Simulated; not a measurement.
Calculated with an electronic-structure code (gas phase, PBE0-D4/def2-TZVP geometries, no zero-point term in ΔE). CCSD(T)/CBS adds triple-zeta CCSD(T) − MP2 to the extrapolated MP2 energy (def2 sets, frozen cores). This one scheme is used for every species. Functionals use def2-TZVPP. HSE06 is defined as in plane-wave codes. Each species was taken in one conformer, which may not be the lowest.

Reaction (redistribution): `C[SiH2][SiH2]Cl` + `OCSP` → `C[SiH2]SP` + `OC[SiH2]Cl`

```
             level  ΔE (kJ/mol)  difference from CCSD(T)/CBS
         r2SCAN-D4        -82.5                          5.7
            B97M-V        -82.5                          5.7
          HSE06-D4        -78.7                          9.5
           ωB97X-V        -84.4                          3.8
            B2PLYP        -86.8                          1.4
               PBE        -71.6                         16.6
           LC-ωPBE        -85.6                          2.6
    MP2/def2-TZVPP        -95.1                         -6.9
CCSD(T)/def2-TZVPP        -86.5                          1.7
      HF/CBS(def2)        -93.5                         -5.3
       CCSD(T)/CBS        -88.2                            0
```

Largest T1 diagnostic among the species: 0.013.

At CCSD(T), def2-SVP lies +7.1 kJ/mol from the extrapolated value and def2-TZVPP +1.7 kJ/mol. From BLYP to BHLYP (50 % exact exchange), in def2-TZVPP and without D4, ΔE moves by −12.7 kJ/mol. Leaving LDA and LC-ωPBE aside and taking each functional with its dispersion term where it has one, the values, not all of them listed here, spread over 20.0 kJ/mol, from ωB97M-V to PBE-D4.

CCSD(T)/CBS has its own doubt, a few kJ/mol and more with outer-core shells, so smaller differences from it don't rank the levels.

Wall times of runs on species here (9 to 11 atoms): CCSD(T)/def2-SVP single point (4 runs), 2.7 to 11 s each; PBE-D4/def2-TZVPP single point (4 runs), 2.3 to 6.5 s each; r2SCAN-D4/def2-TZVPP single point (4 runs), 4.9 to 10 s each; B97M-V/def2-TZVPP single point (4 runs), 9.5 to 17 s each; PBE0-D4/def2-TZVP relaxation (4 runs), 19 to 86 s each; PBE0-D4/def2-TZVP vibrational analysis (4 runs), 1.8 to 7.8 min each. They ran on 2 to 4 threads of various Arm Neoverse and Intel Xeon processors (where recorded). Some hosts were shared with other jobs. The program was a development build.
